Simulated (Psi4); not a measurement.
C3H12AlAs (SMILES [AsH3].[CH3][Al]([CH3])[CH3]), singlet, at the geometry of the source list, atoms displaced at random by about 0.03 Å a coordinate; HF/STO-3G, gradient (Psi4).

The Psi4 input:
```
memory 2 GB

molecule mol {
0 1
Al   -0.581168    0.401058    0.532221
C     0.155532    2.218963   -0.141368
H     0.938599    2.135571   -0.823483
H     0.539314    2.801772    0.659442
H    -0.607197    2.694444   -0.592764
C     0.235484   -0.460659    2.095106
H     0.639649    0.212542    2.839383
H     1.099072   -1.111510    1.879004
H    -0.487308   -1.117892    2.704909
C    -2.036067   -0.404753   -0.392503
H    -2.853736    0.277660   -0.713642
H    -2.507404   -1.217435    0.142344
H    -1.826998   -0.941126   -1.331959
As    1.462010   -0.996330   -1.318471
H     2.051051   -0.475862   -2.519973
H     1.089216   -2.274432   -2.068650
H     2.757021   -1.706213   -1.029426
symmetry c1
no_reorient
no_com
}

set {
  basis sto-3g
  reference rhf
}

gradient('scf')
print_variables()
```

### Question
Predict the main parts of the log of this Psi4 run.

### Answer

```
gradient() will perform analytic gradient computation.

   => Loading Basis Set <=

    Name: STO-3G
    Role: ORBITAL
    Keyword: BASIS

         ---------------------------------------------------------
                                   SCF
               by Justin Turney, Rob Parrish, Andy Simmonett
                          and Daniel G. A. Smith
                              RHF Reference
         ---------------------------------------------------------

  ==> Geometry <==

    Molecular point group: c1
    Full point group: C1

    Geometry (in Angstrom), charge = 0, multiplicity = 1:

       Center              X                  Y                   Z               Mass
    ------------   -----------------  -----------------  -----------------  -----------------
         AL          -0.581168000000     0.401058000000     0.532221000000    26.981538530000
         C            0.155532000000     2.218963000000    -0.141368000000    12.000000000000
         H            0.938599000000     2.135571000000    -0.823483000000     1.007825032230
         H            0.539314000000     2.801772000000     0.659442000000     1.007825032230
         H           -0.607197000000     2.694444000000    -0.592764000000     1.007825032230
         C            0.235484000000    -0.460659000000     2.095106000000    12.000000000000
         H            0.639649000000     0.212542000000     2.839383000000     1.007825032230
         H            1.099072000000    -1.111510000000     1.879004000000     1.007825032230
         H           -0.487308000000    -1.117892000000     2.704909000000     1.007825032230
         C           -2.036067000000    -0.404753000000    -0.392503000000    12.000000000000
         H           -2.853736000000     0.277660000000    -0.713642000000     1.007825032230
         H           -2.507404000000    -1.217435000000     0.142344000000     1.007825032230
         H           -1.826998000000    -0.941126000000    -1.331959000000     1.007825032230
         AS           1.462010000000    -0.996330000000    -1.318471000000    74.921594570000
         H            2.051051000000    -0.475862000000    -2.519973000000     1.007825032230
         H            1.089216000000    -2.274432000000    -2.068650000000     1.007825032230
         H            2.757021000000    -1.706213000000    -1.029426000000     1.007825032230

  Running in c1 symmetry.

  Rotational constants: A =      0.08294  B =      0.03052  C =      0.03017 [cm^-1]
[...]
  @DF-RHF Final Energy: -2567.52183566356371
    Total Energy =                      -2567.5218356635641612
[...]
         H            2.757021000000    -1.706213000000    -1.029426000000     1.007825032230

  Nuclear repulsion =  399.626050186710700

  ==> Basis Set <==

  Basis Set: STO-3G
    Blend: STO-3G
    Number of shells: 34
    Number of basis functions: 54
    Number of Cartesian functions: 55
    Spherical Harmonics?: true
    Max angular momentum: 2

  ==> DFJKGrad: Density-Fitted SCF Gradients <==

    Gradient:                    1
    J tasked:                  Yes
    K tasked:                  Yes
    wK tasked:                  No
    Integrals threads:           1
    Schwarz Cutoff:          1E-12
    Fitting Condition:       1E-10

   => Auxiliary Basis Set <=

  Basis Set: (STO-3G AUX)
    Blend: DEF2-UNIVERSAL-JKFIT
    Number of shells: 245
    Number of basis functions: 835
    Number of Cartesian functions: 1033
    Spherical Harmonics?: true
    Max angular momentum: 5

  -Total Gradient:
     Atom            X                  Y                   Z
    ------   -----------------  -----------------  -----------------
       1       -0.056478867345    -0.029866447079     0.018802793625
       2       -0.001801891895     0.100530588139    -0.073363233701
       3       -0.026399568381     0.009741831029     0.027586816769
       4        0.000233727242    -0.013309056503    -0.014677541781
       5        0.059079617828    -0.047633249361     0.035437550042
       6        0.026059339347     0.030145054658    -0.024444455439
       7        0.003101195947    -0.011387809592     0.002069033227
       8        0.016328180002    -0.006775151541     0.006935013559
       9       -0.027763292398    -0.027031012724     0.032082222217
      10        0.033001079930     0.010848762467     0.033531454107
      11       -0.017309046610     0.008827244940    -0.016543556294
      12        0.004920189660    -0.006516261986    -0.016120172057
      13       -0.016835937584    -0.016655813697    -0.009172703152
      14       -0.022762242734     0.063494261619     0.019121719558
      15        0.001378789170    -0.015429690030     0.008078322687
      16        0.007882010762    -0.029658867843    -0.017663512841
      17        0.017366717230    -0.019324382301    -0.011659750374

  Variable Map:
  ----------------------------------------------------------------------------
[...]
  Array Variable Map:
  ----------------------------------------------------------------------------
[...]
[...]
```
